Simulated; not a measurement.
Results of a calculation; reference values are marked as such.
All-electron atom: neutral tungsten in [Xe] 4f14 6s2 5d(up 2, down 2) (spins set by hand, not the high-spin state).

Level of theory: scalar-relativistic Kohn-Sham, LDA (Slater exchange, Perdew-Wang correlation), spin-polarised, spherical densities, finite nucleus; Fermi nuclear charge, rms radius 5.3658 fm (a radial shooting solver on a logarithmic mesh with Libxc functionals).

Energy parts (hartree):
| part | energy |
|---|---|
| total | -16130.5799 |
| kinetic | 17762.5232 |
| electron-nucleus | -39885.5774 |
| Hartree | 6305.7296 |
| exchange-correlation | -313.2552 |

Orbitals (lengths in bohr, moments of r in powers of bohr; <r^-3> diverges for s and p1/2; r(max) is where P^2 peaks; r(90%) holds 90 % of the orbital's charge):
\begin{tabular}{lrrrrr}
orbital & occ. & eigenvalue (hartree) & r(90%) & <r^-3> & r(max) \\ \hline
1s & 2 & -2550.828 & 0.0334 & - & 0.01147 \\
2s & 2 & -440.3432 & 0.120 & - & 0.06573 \\
2p & 6 & -385.3677 & 0.113 & 19730 & 0.05389 \\
3s & 2 & -101.3965 & 0.295 & - & 0.1854 \\
3p & 6 & -85.10862 & 0.301 & 4399 & 0.1835 \\
3d & 10 & -66.30636 & 0.283 & 565.7 & 0.1493 \\
4s & 2 & -20.89160 & 0.646 & - & 0.4208 \\
4p & 6 & -15.54401 & 0.695 & 1025 & 0.4413 \\
4d & 10 & -8.75603 & 0.767 & 112.7 & 0.4522 \\
4f & 14 & -1.22992 & 1.01 & 19.11 & 0.4279 \\
5s & 2 & -2.91281 & 1.53 & - & 0.9615 \\
5p & 6 & -1.59455 & 1.83 & 148.6 & 1.090 \\
5d & 4 & -0.17204 & 3.35 & 6.712 & 1.498 \\
6s & 2 & -0.21684 & 4.70 & - & 2.643 \\
\end{tabular}

The highest occupied level is 5d at -4.681 eV. The electron density at the nucleus is 1.51e+06 e/bohr^3 (large components only). Summed over all electrons, <r^2> = 69.33 bohr^2, which gives a Langevin (diamagnetic) susceptibility term of -54.9 x 10^-6 cm^3/mol. The density falls to 0.001 e/bohr^3 at r = 4.78 bohr.

Cost: the calculation behind this took 0.41 s on one thread (processor not recorded).
